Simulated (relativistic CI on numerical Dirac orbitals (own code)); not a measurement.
**Og CII: q coefficients and field-shift factors**

Calculated at this level of theory: Dirac-Coulomb-Breit CI, KLI orbitals optimised for each configuration, derivatives by finite differences, unscaled Slater integrals, QED left out (own radial code, finite nucleus).

Configurations in the expansion (outside the closed core [Ne]): 3s2 3p5, 3s2 3p4 3d, 3s 3p6, 3s2 3p3 3d2, 3s 3p5 3d, 3p5 3d2, 3s 3p4 3d2, 3p6 3d. Levels of other configurations are missing.

With x = (α/α₀)² − 1 an excitation energy changes as ω = ω₀ + qx; K = 2q/ω₀ is the relative enhancement. Terms are leading LS components, so labels can repeat. The field-shift factor is F = δν/δ⟨r²⟩ for the transition from the lowest level.

Lowest level 3s2 3p5 2P°_3/2.

| Level | ω₀ (cm⁻¹) | q (cm⁻¹) | F (GHz/fm²) |
| --- | --- | --- | --- |
| 3s2 3p4 3d 2D_3/2 | 3604240 | 483100 | 1770 |
| 3s2 3p4 3d 4D_5/2 | 3702195 | 465200 | 1790 |
| 3s2 3p4 3d 2F_7/2 | 3704395 | 431200 | 1800 |
| 3s2 3p4 3d 4P_1/2 | 3719679 | 487800 | 1720 |
| 3s2 3p4 3d 2D_3/2 | 4042529 | 499400 | 1860 |
| 3s2 3p3 3d2 4F°_3/2 | 7406982 | 1.001e+06 | 3690 |
| 3s2 3p3 3d2 2G°_7/2 | 7493411 | 952500 | 3710 |
| 3s2 3p3 3d2 2F°_5/2 | 7499556 | 981200 | 3680 |
| 3s2 3p3 3d2 4D°_1/2 | 7516588 | 1.004e+06 | 3630 |
| 3s2 3p3 3d2 2P°_3/2 | 7913892 | 1.054e+06 | 3740 |
| 3s2 3p4 3d 2F_7/2 | 9037764 | 6.208e+06 | 4180 |
| 3s2 3p4 3d 4F_9/2 | 9053269 | 6.19e+06 | 4230 |
| 3s2 3p4 3d 2P_1/2 | 9221495 | 6.263e+06 | 3970 |
| 3s2 3p4 3d 2D_5/2 | 9508230 | 6.264e+06 | 4240 |
| 3s2 3p4 3d 2P_3/2 | 9615666 | 6.278e+06 | 4250 |
| 3s2 3p4 3d 2D_5/2 | 9678761 | 6.28e+06 | 4170 |
| 3s2 3p3 3d2 4G°_9/2 | 12769605 | 6.685e+06 | 6090 |
| 3s2 3p3 3d2 4F°_7/2 | 12857477 | 6.712e+06 | 6060 |
| 3s2 3p3 3d2 2H°_11/2 | 13016592 | 6.656e+06 | 6120 |
| 3s2 3p3 3d2 2F°_5/2 | 13044370 | 6.744e+06 | 6030 |
| 3s2 3p3 3d2 4D°_3/2 | 13049493 | 6.764e+06 | 5980 |
| 3s2 3p3 3d2 4P°_1/2 | 13060103 | 6.765e+06 | 6000 |
| 3s2 3p3 3d2 4D°_5/2 | 13064632 | 6.77e+06 | 6090 |

At this charge energies of transitions that change n are usually good to better than 1 %, and those within a shell (Δn = 0) to a few per cent.

Problem. Which transition from the lowest level has the largest |K|?

Solution. 3s2 3p4 3d 2F_7/2 at 9037764 cm⁻¹, K = 1.37.
